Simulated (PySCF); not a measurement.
B(Cl)2(OSiH3) (BCl2H3OSi), SMILES [SiH3]OB(Cl)Cl. Heavy atoms are numbered as in [B:1]([Cl:2])([Cl:3])[O:4][SiH3:5]. Hydrogens are named by the atom that carries them.

Geometry: B3LYP-D3(BJ)/def2-SVP. The structure was generated by enumeration, and PubChem lists no compound with its InChIKey, so it may never have been made. One conformer was computed; it need not be the lowest.

Level of theory: PBE/def2-TZVP (PySCF).

Atomic charges (e), one atom of each kind:

```
atom        meta-Löwdin  Löwdin
----------  -----------  ------
B1                 0.23   -1.56
Cl2               -0.06    0.58
O4                -0.53    0.28
Si5 (SiH3)         0.69    0.24
H on Si5          -0.08   -0.03
```

**Question.** Give the Mayer and Wiberg (Löwdin basis) orders of the bonds. (An estimate is asked for; the answer gives what the named calculation found.)

**Answer.** 
```
bond    Mayer  Wiberg
------  -----  ------
B1–Cl2   1.28    2.16
B1–Cl3   1.22    2.09
B1–O4    1.37    2.01
O4–Si5   1.04    1.34
```
